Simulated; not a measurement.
Results of a calculation; reference values are marked as such.
Charge is removed step by step from the 6p up level of Po3+, starting from [Hg] 6p(up 1, down 0). Code: a radial shooting solver on a logarithmic mesh with Libxc functionals. Model: non-relativistic Kohn-Sham, TPSS, spin-polarised, spherical densities, point nucleus; meta-GGA in the generalised Kohn-Sham scheme; relativity is left out, which matters for an element this heavy.

removed (e),E - E(0) (eV),eigenvalue (eV),E minus straight line (eV)
0,0.000,-29.894,0.000
0.1,3.031,-30.726,-0.375
0.2,6.145,-31.560,-0.667
0.3,9.343,-32.394,-0.876
0.4,12.624,-33.228,-1.001
0.5,15.989,-34.063,-1.043
0.6,19.437,-34.897,-1.001
0.7,22.968,-35.731,-0.876
0.8,26.583,-36.566,-0.668
0.9,30.281,-37.403,-0.376
1,34.064,-38.243,0.000

Removing the whole electron costs 34.064 eV by Delta-SCF, against 29.894 eV from minus the eigenvalue at the starting occupation. Slater's transition state (half an electron removed) gives 34.063 eV. Integrating minus the eigenvalue over the occupation (Janak's theorem) gives 34.064 eV. The mean slope of the eigenvalue, de/dn, is 8.35 eV per electron. Ionisation energy of Po3+ in the NIST Atomic Spectra Database: 36 eV (theoretical).

Run times: 11 timed runs behind this needed 0.24 to 0.31 s of wall time each (median 0.25 s), on one thread of Intel Xeon Platinum 8488C. The hosts were shared, so the times are rough.
